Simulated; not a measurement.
C3H5F3O, SMILES `FCCOC(F)F`. The species carries charge 0 and has multiplicity 1.

| atom | x (Å) | y (Å) | z (Å) |
| --- | --- | --- | --- |
| F1 | 1.488 | -1.104 | -0.328 |
| C2 | 0.321 | -0.985 | -1.059 |
| C3 | -0.803 | -0.514 | -0.178 |
| O4 | -0.759 | 0.864 | 0.141 |
| C5 | 0.209 | 1.263 | 1.002 |
| F6 | 1.260 | 1.782 | 0.329 |
| F7 | -0.294 | 2.258 | 1.752 |
| H8 | 0.501 | -0.280 | -1.875 |
| H9 | 0.079 | -1.971 | -1.469 |
| H10 | -1.749 | -0.656 | -0.704 |
| H11 | -0.828 | -1.118 | 0.738 |
| H12 | 0.576 | 0.461 | 1.651 |

Question: What are the harmonic wavenumbers in cm⁻¹ at PBE0-D4/def2-TZVP (finite differences of forces, unscaled)? (Best estimate.)

Answer: Computed: 54, 59, 120, 291, 333, 455, 494, 553, 660, 876, 945, 1078, 1106, 1119, 1130, 1169, 1209, 1271, 1332, 1372, 1394, 1420, 1432, 1478, 1486, 3041, 3060, 3086, 3121, 3127.

Question: Is this a minimum?

Answer: Yes, all 30 modes are real.

Question: Give the ideal-gas thermochemistry at 298.15 K and 1 bar (rigid rotor, harmonic oscillator; point group C1, symmetry number 1).

Answer: Zero-point energy 228.9 kJ/mol; H(298) − E = 250.0 kJ/mol; entropy 359.4 J/(mol·K), of which translation 167.9, rotation 115.9, vibration 75.6; G(298) − E = 142.8 kJ/mol. Modes under 100 cm⁻¹ are hindered rotations or soft bends, so the harmonic entropy is rough.

Question: And at 400, 500, 600, 800 and 1000 K?

Answer: 
| T (K) | H − E (kJ/mol) | S (J/mol/K) | G − E (kJ/mol) |
| --- | --- | --- | --- |
| 400 | 262.0 | 393.9 | 104.5 |
| 500 | 276.2 | 425.5 | 63.5 |
| 600 | 292.5 | 455.1 | 19.4 |
| 800 | 329.8 | 508.5 | -77.1 |
| 1000 | 371.7 | 555.2 | -183.5 |

Wall-clock times of runs on this molecule (12 atoms): PBE0-D4/def2-TZVP relaxation, 49 s; PBE0-D4/def2-TZVP vibrational analysis, 4.5 min. They ran on 4 threads of Arm Neoverse V1. The hosts were shared, and the program was a development build.
